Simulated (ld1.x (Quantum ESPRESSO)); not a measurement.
**Building the PAW potential for erbium (Er) (PBE, scalar-relativistic).**

The input file (ld1.x (Quantum ESPRESSO) 7.5):

```
&input
   title='Er', zed=68., rel=1, dft='PBE', iswitch=3,
   config='[Xe] 4f12 5d0 6s1.5 6p0.5',
   nld=4, rlderiv=3.15, eminld=-14.0, emaxld=5.0, deld=0.04
 /
 &inputp
   pseudotype=3, lpaw=.true., tm=.true., lloc=-1, rcloc=2.70,
   nlcc=.true., new_core_ps=.true., rcore=0.60,
   which_augfun='PSQ', rmatch_augfun_nc=.true.,
   file_pseudopw='Er.UPF', file_wfcaegen='ae.wfc', file_wfcncgen='nc.wfc', file_beta='beta', file_chi='chi', file_wfcusgen='us.wfc'
 /
8
5S  1  0   2.00   0.00  1.65  1.90  0.0
6S  2  0   1.50   0.00  1.65  1.90  0.0
5P  2  1   6.00   0.00  2.50  2.90  0.0
6P  3  1   0.50   0.00  2.50  2.90  0.0
4D  3  2  10.00   0.00  0.80  1.05  0.0
5D  4  2   0.00   0.00  0.80  1.05  0.0
4F  4  3  12.00   0.00  0.85  1.20  0.0
4F  4  3   0.00   4.80  0.85  1.20  0.0
 &test
   configts(1)='4d10 4f12 5s2 5p6 5d0 6s1.5 6p0.5'
 /
```

Command:

```bash
ld1.x < Er.in > Er.out
```

The program printed (shortened: banner, matrices, multipoles, cross overlaps and the repeated all-electron block are left out):

```
[... start of the log left out ...]
     s(4S/4S) =  1.000000  <r> =   0.5081  <r2> =    0.2915  r(max) =   0.4750
     s(4P/4P) =  1.000000  <r> =   0.5391  <r2> =    0.3307  r(max) =   0.4931
     s(3D/3D) =  1.000000  <r> =   0.2038  <r2> =    0.0487  r(max) =   0.1662
     s(5S/5S) =  1.000000  <r> =   1.2531  <r2> =    1.7702  r(max) =   1.1113
     s(5P/5P) =  1.000000  <r> =   1.4955  <r2> =    2.5537  r(max) =   1.2751
     s(4D/4D) =  1.000000  <r> =   0.5838  <r2> =    0.3958  r(max) =   0.5120
     s(4F/4F) =  1.000000  <r> =   0.8308  <r2> =    0.9683  r(max) =   0.5120
     s(5D/5D) =  1.000000  <r> =   3.4393  <r2> =   15.3931  r(max) =   2.0761
     s(6S/6S) =  1.000000  <r> =   3.9639  <r2> =   17.9315  r(max) =   3.3384
     s(6P/6P) =  1.000000  <r> =   5.7493  <r2> =   38.2590  r(max) =   4.6786

     ------------------------ End of All-electron run ------------------------

     --------------------- Generating PAW atomic setup --------------------

      Generating local potential from pseudized AE potential:
      Matching radius rcloc =   2.7000

      Local pseudo, rcloc= 2.733 Estimated cut-off energy=     3.31 Ry

      Computing core charge for nlcc:

       r > 0.60 : true rho core
      Core charge pseudized with two Bessel functions
      Integrated core pseudo-charge :  13.00
      Wfc-us  5S rcutus= 1.879  Estimated cut-off energy=    15.30 Ry
      Wfc-us  6S rcutus= 1.879  Estimated cut-off energy=    30.12 Ry
      Wfc-us  5P rcutus= 2.873  Estimated cut-off energy=    10.64 Ry
           1        1268        1267   100.03221607184246

 %%%%%%%%%%%%%%%%%%%%%%%%%%%%%%%%%%%%%%%%%%%%%%%%%%%%%%%%%%%%%%%%%%%%%%%%%%%%%%
     Error in routine compute_chi (1):
     n is too large
 %%%%%%%%%%%%%%%%%%%%%%%%%%%%%%%%%%%%%%%%%%%%%%%%%%%%%%%%%%%%%%%%%%%%%%%%%%%%%%

     stopping ...
```

The run stopped because near the origin the numerical χ = (ε − T − V_loc)φ did not join its small-r series within 0.05 bohr.

The run took about 0.77 s on one core of a shared server CPU.
